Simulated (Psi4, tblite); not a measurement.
How GFN2-xTB and SAPT0 compare on the interaction energy at the lowest point of the other level's approach curve of weakly bound pairs.

Values in kJ/mol, from Psi4 and tblite. Where two bases are given, the first is that of GFN2-xTB. SAPT0 is a level with its own limits. The orientations were chosen at GFN2-xTB, which favours that level's own wells.

```csv
system,basis,GFN2-xTB,SAPT0,GFN2-xTB − SAPT0
C1CC1.[H][H] singlet,— / jun-cc-pVDZ,-1.9,-1.4,-0.5
C.C#C singlet,— / jun-cc-pVDZ,-2.5,-1.1,-1.5
O=CO.[SeH2] singlet,— / jun-cc-pVDZ,-17.2,-7.8,-9.4
FC(F)F.[SiH3][SiH3] singlet,— / jun-cc-pVDZ,-4.2,-0.6,-3.6
C=O.[SiH3][SiH3] singlet,— / jun-cc-pVDZ,-6.2,-3.8,-2.4
ClCl.F[Si](F)(F)F singlet,— / jun-cc-pVDZ,-5.7,-2.2,-3.6
FC(F)F.c1ccsc1 singlet,— / jun-cc-pVDZ,-10.5,-10.5,0.1
O[Si](O)(O)O.[H][H] singlet,— / jun-cc-pVDZ,-3.0,-1.1,-1.9
O=S=O.[GeH4] singlet,— / jun-cc-pVDZ,-13.3,-2.5,-10.9
CCC.[SeH2] singlet,— / jun-cc-pVDZ,-9.1,-2.8,-6.3
O[Si](O)(O)O.[SiH3]Cl singlet,— / jun-cc-pVDZ,-20.9,-13.9,-7.0
COC.[SiH3][SiH3] singlet,— / jun-cc-pVDZ,-12.3,-10.9,-1.4
FC(F)F.[CH3][Al]([CH3])[CH3] singlet,— / jun-cc-pVDZ,-12.9,-3.7,-9.2
```

The mean difference from SAPT0 is -4.4 kJ/mol (median -3.6) and the mean absolute one 4.4 kJ/mol (median 3.6); GFN2-xTB lies above in 1 and below in 12 of 13 cases. It is closest for FC(F)F.c1ccsc1 singlet (0.1), C1CC1.[H][H] singlet (-0.5), COC.[SiH3][SiH3] singlet (-1.4) and furthest off for O=S=O.[GeH4] singlet (-10.9), O=CO.[SeH2] singlet (-9.4), FC(F)F.[CH3][Al]([CH3])[CH3] singlet (-9.2).
